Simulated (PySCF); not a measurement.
ethane (C₂H₆), singlet, geometry from GFN2-xTB.

Here is a job for PySCF.
```python
from pyscf import gto, scf, cc

mol = gto.M(
    atom='''
C    -0.00063425   -0.00460240    0.76069610
C     0.00063425    0.00460240   -0.76069610
H     0.00531742    1.01117798    1.14976058
H    -0.88580270   -0.51053241    1.13981086
H     0.87762477   -0.52140267    1.14121540
H    -0.00531742   -1.01117798   -1.14976058
H    -0.87762477    0.52140267   -1.14121540
H     0.88580270    0.51053241   -1.13981086
''',
    basis='def2-sv(p)',
    verbose=4,
)

mf = scf.RHF(mol)
mf.kernel()

mycc = cc.CCSD(mf, frozen=3)
mycc.kernel()
et = mycc.ccsd_t()
print('E(CCSD(T)) = %.10f' % (mycc.e_tot + et))
```

What does this run give for the total energy, T1 diagnostic, MP2 correlation energy, number of basis functions, SCF-reference HOMO-LUMO gap, nuclear repulsion energy?


| Item | Result |
|---|---|
| total energy | -79.3983 Eh |
| T1 diagnostic | 0.008 |
| MP2 correlation energy | -0.2111 Eh |
| number of basis functions | 40 |
| SCF-reference HOMO-LUMO gap | 18.27 eV |
| nuclear repulsion energy | 42.4440 Eh |
